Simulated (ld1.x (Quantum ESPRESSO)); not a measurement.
# Rh (Z = 45): PAW pseudisation with LDA (PZ), scalar-relativistic reference atom.

The input file (ld1.x (Quantum ESPRESSO) 7.5):

```
&input
   title='Rh', zed=45., rel=1, dft='PZ', iswitch=3,
   config='[Kr] 4d8 5s0 5p0',
   nld=3, rlderiv=2.45, eminld=-9.0, emaxld=5.0, deld=0.04
 /
 &inputp
   pseudotype=3, lpaw=.true., tm=.true., lloc=-1, rcloc=1.15,
   nlcc=.true., new_core_ps=.true., rcore=0.75,
   which_augfun='PSQ', rmatch_augfun_nc=.true.,
   file_pseudopw='Rh.UPF', file_wfcaegen='ae.wfc', file_wfcncgen='nc.wfc', file_beta='beta', file_chi='chi', file_wfcusgen='us.wfc'
 /
6
4S  1  0   2.00   0.00  1.25  1.45  0.0
5S  2  0   0.00   0.00  1.25  1.45  0.0
4P  2  1   6.00   0.00  1.90  2.25  0.0
5P  3  1   0.00   0.00  1.90  2.25  0.0
4D  3  2   8.00   0.00  1.45  1.80  0.0
4D  3  2   0.00   0.05  1.45  1.80  0.0
 &test
   configts(1)='4s2 4p6 4d8 5s0 5p0'
 /
```

Command:

```bash
ld1.x < Rh.in > Rh.out
```

Resulting log (shortened: banner, matrices, multipoles, cross overlaps and the repeated all-electron block are left out):

```
Program LD1 v.7.5
     --------------------------- All-electron run ----------------------------

     Rh
     scalar relativistic calculation

     atomic number is 45.00
     dft =PZ   lsd =0 sic =0 latt =0  beta=0.20 tr2=1.0E-14
     Exchange-correlation= PZ
                           (   1   1   0   0   0   0   0)
     mesh =1233 r(mesh) =  98.82371 a.u. xmin = -7.00 dx = 0.01250
     1 Ry =  13.60569312 eV, c = 137.03599908

     n l     nl                  e(Ry)          e(Ha)          e(eV)
     1 0     1S 1( 2.00)     -1691.7051      -845.8526    -23016.8207
     2 0     2S 1( 2.00)      -245.7972      -122.8986     -3344.2412
     2 1     2P 1( 6.00)      -220.4955      -110.2478     -2999.9943
     3 0     3S 1( 2.00)       -44.3483       -22.1741      -603.3891
     3 1     3P 1( 6.00)       -36.0302       -18.0151      -490.2158
     4 0     4S 1( 2.00)        -6.6375        -3.3187       -90.3073
     4 1     4P 1( 6.00)        -4.2861        -2.1431       -58.3158
     3 2     3D 1(10.00)       -22.6856       -11.3428      -308.6531
     4 2     4D 1( 8.00)        -1.0179        -0.5090       -13.8496
     5 0     5S 1( 0.00)        -0.8171        -0.4085       -11.1171
     5 1     5P 1( 0.00)        -0.4658        -0.2329        -6.3376

     final scf error:  9.5E-15 reached in  38 iterations

     Etot =   -9558.426993 Ry,   -4779.213496 Ha, -130049.024402 eV

     Ekin =    9896.575165 Ry,    4948.287583 Ha,  134649.764670 eV
     Encl =  -23056.375107 Ry,  -11528.187553 Ha, -313697.964229 eV
     Eh   =    3868.683532 Ry,    1934.341766 Ha,   52636.120923 eV
     Exc  =    -267.310583 Ry,    -133.655292 Ha,   -3636.945767 eV

     normalization and overlap integrals

     s(1S/1S) =  1.000000  <r> =   0.0327  <r2> =    0.0014  r(max) =   0.0211
     s(2S/2S) =  1.000000  <r> =   0.1421  <r2> =    0.0238  r(max) =   0.1201
     s(2P/2P) =  1.000000  <r> =   0.1238  <r2> =    0.0187  r(max) =   0.0959
     s(3S/3S) =  1.000000  <r> =   0.3914  <r2> =    0.1753  r(max) =   0.3520
     s(3P/3P) =  1.000000  <r> =   0.3910  <r2> =    0.1777  r(max) =   0.3433
     s(4S/4S) =  1.000000  <r> =   0.9798  <r2> =    1.0894  r(max) =   0.8766
     s(4P/4P) =  1.000000  <r> =   1.0818  <r2> =    1.3442  r(max) =   0.9449
     s(3D/3D) =  1.000000  <r> =   0.3707  <r2> =    0.1643  r(max) =   0.2918
     s(4D/4D) =  1.000000  <r> =   1.5478  <r2> =    2.9353  r(max) =   1.1541
     s(5S/5S) =  1.000000  <r> =   2.9226  <r2> =    9.6947  r(max) =   2.5051
     s(5P/5P) =  1.000000  <r> =   3.7533  <r2> =   16.1212  r(max) =   3.1372

     ------------------------ End of All-electron run ------------------------

     --------------------- Generating PAW atomic setup --------------------

      Generating local potential from pseudized AE potential:
      Matching radius rcloc =   1.1500

      Local pseudo, rcloc= 1.154 Estimated cut-off energy=    18.60 Ry

      Computing core charge for nlcc:

       r > 0.75 : true rho core
      Core charge pseudized with two Bessel functions
      Integrated core pseudo-charge :  10.75
      Wfc-us  4S rcutus= 1.445  Estimated cut-off energy=    25.67 Ry
      Wfc-us  5S rcutus= 1.445  Estimated cut-off energy=    50.28 Ry
      Wfc-us  4P rcutus= 2.267  Estimated cut-off energy=    17.37 Ry
      Wfc-us  5P rcutus= 2.267  Estimated cut-off energy=    13.40 Ry
      Wfc-us  4D rcutus= 1.810  Estimated cut-off energy=    35.33 Ry
      Wfc-us  4D rcutus= 1.810  Estimated cut-off energy=    42.98 Ry

     Required augmentation: PSQ   radius:    2.250000

     Q pseudized with Bessel functions
     Expected ecutrho=     220.6959 due to l1=  0   l2=  2

     Estimated PAW energy = -459.727526 Ryd

     ------------------- End of pseudopotential generation -------------------

     Computing logarithmic derivative in   2.45864
     Computing logarithmic derivative in   2.45864
     Computing the partial wave expansion
     R is outside the sphere for l=    0 j= 0.00
     R is outside the sphere for l=    0 j= 0.00
     R is outside the sphere for l=    1 j= 0.00
     R is outside the sphere for l=    1 j= 0.00
     R is outside the sphere for l=    2 j= 0.00
     R is outside the sphere for l=    2 j= 0.00

     ---------------------- Testing the pseudopotential ----------------------

     Rh
     scalar relativistic calculation

     atomic number is 45.00   valence charge is 17.00
     dft = SLA  PZ   NOGX NOGC   lsd =0 sic =0 latt =0  beta=0.20 tr2=1.0E-14
     mesh =1233 r(mesh) =  98.82371 xmin = -7.00 dx = 0.01250

     n l     nl             e AE (Ry)        e PS (Ry)    De AE-PS (Ry)
     1 0     4S   1( 2.00)       -6.63746       -6.63746       -0.00000
     2 1     4P   1( 6.00)       -4.28613       -4.28613        0.00000
     3 2     4D   1( 8.00)       -1.01793       -1.01794        0.00000
     2 0     5S   1( 0.00)       -0.81710       -0.81709       -0.00001
     3 1     5P   1( 0.00)       -0.46580       -0.46580       -0.00000

     eps = 6.2E-16  iter =  4

     Etot =   -9558.426993 Ry,   -4779.213496 Ha, -130049.024402 eV
     Etotps =  -459.727533 Ry,    -229.863766 Ha,   -6254.911734 eV

     Ekin =     303.037330 Ry,     151.518665 Ha,    4123.032915 eV
     Encl =    -676.102173 Ry,    -338.051086 Ha,   -9198.838684 eV
     Ehrt =     180.647888 Ry,      90.323944 Ha,    2457.839733 eV
     Ecxc =    -267.310578 Ry,    -133.655289 Ha,   -3636.945698 eV
     (Ecc =     -36.394870 Ry,     -18.197435 Ha,    -495.177436 eV)

     ---------------------- End of pseudopotential test ----------------------
```

Generation and configuration tests took about 2.9 s on one core of a shared server CPU.

Transferability test of the new file with ld1.x, input:

```
&input
   title='Rh', zed=45., rel=1, dft='PZ', iswitch=2,
   config='[Kr] 4d8 5s0 5p0'
 /
 &test
   file_pseudo='Rh.UPF', nconf=10,
   configts(1)='4s2 4p6 4d8 5s0 5p0',
   configts(2)='4s2 4p6 4d8 5s1 5p0',
   configts(3)='4s2 4p6 4d7 5s0 5p0',
   configts(4)='4s2 4p6 4d6 5s0 5p0',
   configts(5)='4s2 4p6 4d8 5s0 5p1',
   configts(6)='4s2 4p6 4d9 5s0 5p0',
   configts(7)='4s2 4p5 4d8 5s1 5p0',
   configts(8)='4s2 4p6 4d5 5s0 5p0',
   configts(9)='4s2 4p6 4d8 5s0 5p0', lsdts(9)=1,
   configts(10)='4s2 4p6 4d8 5s1 5p0', lsdts(10)=1
 /
```

```bash
ld1.x < Rh.test.in > Rh.test.out
```

Pseudopotential blocks of its output, shortened (energy terms left out):

```
     ---------------------- Testing the pseudopotential ----------------------

     n l     nl             e AE (Ry)        e PS (Ry)    De AE-PS (Ry)
     1 0     4S   1( 2.00)       -6.63746       -6.63746       -0.00000
     2 1     4P   1( 6.00)       -4.28613       -4.28613        0.00000
     3 2     4D   1( 8.00)       -1.01793       -1.01794        0.00000
     2 0     5S   1( 0.00)       -0.81710       -0.81709       -0.00001
     3 1     5P   1( 0.00)       -0.46580       -0.46580       -0.00000

     eps = 6.2E-16  iter =  4

     Etot =   -9558.426993 Ry,   -4779.213496 Ha, -130049.024402 eV
     Etotps =  -459.727533 Ry,    -229.863766 Ha,   -6254.911734 eV

     ---------------------- End of pseudopotential test ----------------------

          ---------------------- Testing the pseudopotential ----------------------

     n l     nl             e AE (Ry)        e PS (Ry)    De AE-PS (Ry)
     1 0     4S   1( 2.00)       -6.06756       -6.06759        0.00002
     2 1     4P   1( 6.00)       -3.71402       -3.71392       -0.00010
     3 2     4D   1( 8.00)       -0.45179       -0.45181        0.00001
     2 0     5S   1( 1.00)       -0.33756       -0.33760        0.00004
     3 1     5P   1( 0.00)       -0.07139       -0.07137       -0.00002

     eps = 6.7E-15  iter = 14

     Etot =   -9558.999637 Ry,   -4779.499819 Ha, -130056.815626 eV
     Etotps =  -460.300306 Ry,    -230.150153 Ha,   -6262.704711 eV
     dEtot_ae =      -0.572644 Ry
     dEtot_ps =      -0.572773 Ry,   Delta E=       0.000129 Ry

     ---------------------- End of pseudopotential test ----------------------

          ---------------------- Testing the pseudopotential ----------------------

     n l     nl             e AE (Ry)        e PS (Ry)    De AE-PS (Ry)
     1 0     4S   1( 2.00)       -7.60989       -7.61033        0.00044
     2 1     4P   1( 6.00)       -5.24647       -5.24693        0.00045
     3 2     4D   1( 7.00)       -1.91002       -1.91004        0.00002
     2 0     5S   1( 0.00)       -1.47044       -1.47031       -0.00013
     3 1     5P   1( 0.00)       -1.02381       -1.02428        0.00047

     eps = 1.2E-15  iter = 10

     Etot =   -9556.974135 Ry,   -4778.487068 Ha, -130029.257266 eV
     Etotps =  -458.274591 Ry,    -229.137296 Ha,   -6235.143454 eV
     dEtot_ae =       1.452858 Ry
     dEtot_ps =       1.452942 Ry,   Delta E=      -0.000084 Ry

     ---------------------- End of pseudopotential test ----------------------

          ---------------------- Testing the pseudopotential ----------------------

     n l     nl             e AE (Ry)        e PS (Ry)    De AE-PS (Ry)
     1 0     4S   1( 2.00)       -8.71500       -8.71673        0.00173
     2 1     4P   1( 6.00)       -6.33367       -6.33526        0.00159
     3 2     4D   1( 6.00)       -2.91996       -2.92044        0.00048
     2 0     5S   1( 0.00)       -2.20387       -2.20366       -0.00020
     3 1     5P   1( 0.00)       -1.67181       -1.67510        0.00329

     eps = 1.5E-15  iter =  9

     Etot =   -9554.568147 Ry,   -4777.284073 Ha, -129996.522126 eV
     Etotps =  -455.868185 Ry,    -227.934092 Ha,   -6202.402629 eV
     dEtot_ae =       3.858846 Ry
     dEtot_ps =       3.859348 Ry,   Delta E=      -0.000502 Ry

     ---------------------- End of pseudopotential test ----------------------

          ---------------------- Testing the pseudopotential ----------------------

     n l     nl             e AE (Ry)        e PS (Ry)    De AE-PS (Ry)
     1 0     4S   1( 2.00)       -6.19322       -6.19334        0.00012
     2 1     4P   1( 6.00)       -3.84057       -3.84071        0.00014
     3 2     4D   1( 8.00)       -0.57386       -0.57389        0.00003
     2 0     5S   1( 0.00)       -0.42334       -0.42332       -0.00001
     3 1     5P   1( 1.00)       -0.13801       -0.13803        0.00002

     eps = 9.5E-15  iter = 15

     Etot =   -9558.724940 Ry,   -4779.362470 Ha, -130053.078182 eV
     Etotps =  -460.025545 Ry,    -230.012773 Ha,   -6258.966395 eV
     dEtot_ae =      -0.297947 Ry
     dEtot_ps =      -0.298012 Ry,   Delta E=       0.000065 Ry

     ---------------------- End of pseudopotential test ----------------------

          ---------------------- Testing the pseudopotential ----------------------

     n l     nl             e AE (Ry)        e PS (Ry)    De AE-PS (Ry)
     1 0     4S   1( 2.00)       -5.84523       -5.84515       -0.00008
     2 1     4P   1( 6.00)       -3.49959       -3.49944       -0.00014
     3 2     4D   1( 9.00)       -0.28268       -0.28271        0.00003
     2 0     5S   1( 0.00)       -0.26862       -0.26865        0.00003
     3 1     5P   1( 0.00)       -0.03500       -0.03504        0.00004

     eps = 5.2E-15  iter = 10

     Etot =   -9559.061625 Ry,   -4779.530812 Ha, -130057.659013 eV
     Etotps =  -460.362187 Ry,    -230.181094 Ha,   -6263.546643 eV
     dEtot_ae =      -0.634632 Ry
     dEtot_ps =      -0.634654 Ry,   Delta E=       0.000022 Ry

     ---------------------- End of pseudopotential test ----------------------
```

The test run then stopped with an error in new_paw_hamiltonian: “negative rho”.
